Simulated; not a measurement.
Conformers of `O[SiH](Cl)/C=C\[Si](O)(O)Cl`, each relaxed with PBE0-D4/def2-TZVP. CBS adds the triple-zeta coupled-cluster correction to the MP2 limit.

Not all of them had a frequency check.

Conformer A:

Z-matrix (Å, degrees):
```
Si
Cl 1 2.053
C 1 1.854 2 106.9
O 1 1.643 2 110.5 3 122.8
H 1 1.476 2 108.1 3 -121.8
C 3 1.337 1 127.1 2 130.0
H 3 1.091 1 115.1 2 -49.6
H 4 0.965 1 117.3 2 -54.6
Si 6 1.855 3 128.8 1 1.1
H 6 1.091 3 117.8 1 -179.4
O 9 1.624 6 116.7 3 48.6
O 9 1.622 6 105.1 3 169.6
Cl 9 2.082 6 108.3 3 -73.5
H 11 0.965 9 114.7 6 -66.0
H 12 0.959 9 118.4 6 -173.6
```

Conformer B:

```xyz
15

O    -1.692   -1.311   -0.352
Si   -2.012    0.219   -0.777
Cl   -2.304    0.415   -2.809
C    -0.664    1.437   -0.365
C     0.565    1.237    0.125
Si    1.420   -0.335    0.588
O     1.062   -0.925    2.063
O     1.060   -1.519   -0.490
Cl    3.439    0.058    0.529
H    -0.799   -1.639   -0.537
H    -3.277    0.608   -0.124
H    -0.945    2.473   -0.571
H     1.189    2.119    0.283
H     1.418   -0.489    2.839
H     1.540   -2.346   -0.404
```

Problem. Which is lowest in electronic energy at CCSD(T)/CBS (frozen core, def2 sets), and by how much? (An estimate is asked.)

Solution. The program gave: A; B lies 8.7 kJ/mol higher.

Problem. Give the energies relative to A (kJ/mol) with PBE-D4/def2-TZVPP, r2SCAN-D4/def2-TZVPP, ωB97X-V/def2-TZVPP, PBE0/def2-TZVPP, MP2/def2-TZVPP, HF/CBS(def2), CCSD/CBS(def2). (An estimate is asked.)

Solution. The calculation gave: 
```tsv
level	B
PBE-D4/def2-TZVPP	8.4
r2SCAN-D4/def2-TZVPP	8.9
ωB97X-V/def2-TZVPP	8.8
PBE0/def2-TZVPP	6.5
MP2/def2-TZVPP	8.2
HF/CBS(def2)	3.8
CCSD/CBS(def2)	8.0
```

Wall times of runs on species here (15 atoms): r2SCAN-D4/def2-TZVPP single point (2 runs), 11 to 16 s each; PBE0-D4/def2-TZVPP single point (2 runs), 9.5 to 19 s each; wB97X-V/def2-TZVPP single point (2 runs), 11 to 20 s each; CCSD(T)/def2-TZVPP single point (2 runs), 23 to 32 s each; PBE0-D4/def2-TZVP relaxation (2 runs), 53 to 84 s each; PBE0-D4/def2-TZVP vibrational analysis, 3.6 min. They ran on one NVIDIA H100 GPU, with 3 threads (processor not recorded). Some GPUs were shared, so the times are rough. The program was a development build.
